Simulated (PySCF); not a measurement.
B(F)3(HOMe) (CH4BF3O), SMILES CO.FB(F)F (of its parts, which are bonded in the computed structure), neutral, multiplicity 1.

Geometry optimised at PBE-D3(BJ)/def2-SVP. The structure was generated by enumeration; whether it is a known compound was not checked.

Calculation: PBE-D3(BJ)/def2-SVP run with PySCF.

Harmonic, unscaled wavenumbers; measured fundamentals usually lie a few per cent lower.

```tsv
mode	ν (cm⁻¹)	IR (km/mol)	moving atoms (share of kinetic energy)
1	37	2.0	F 31 %, H 27 %, C 26 %, O 15 %
2	159	0.5	H 89 %, F 8 %
3	175	1.6	F 40 %, C 31 %, H 22 %
4	278	14.6	F 46 %, O 25 %, C 15 %, H 8 %
5	294	3.8	F 55 %, O 27 %, H 14 %
6	363	50.6	O 54 %, F 32 %, H 9 %
7	453	16.6	F 79 %, H 12 %, B 9 %
8	483	16.6	F 79 %, B 9 %
9	605	265.4	B 52 %, F 38 %
10	648	68.7	H 66 %, F 13 %, O 13 %
11	825	133.0	F 78 %, B 16 %
12	1025	18.5	C 40 %, O 31 %, H 26 %
13	1049	58.7	H 69 %, O 17 %, C 10 %
14	1135	0.3	H 76 %, C 18 %
15	1267	101.1	H 39 %, B 36 %, F 10 %, C 10 %
16	1284	314.2	B 61 %, F 18 %, H 15 %
17	1342	273.9	B 52 %, H 28 %, F 13 %
18	1405	10.0	H 86 %, C 10 %
19	1416	1.8	H 94 %
20	1432	13.6	H 97 %
21	2989	20.8	H 98 %
22	3094	8.3	H 90 %, C 10 %
23	3122	1.3	H 90 %, C 10 %
24	3677	94.8	H 94 %
```
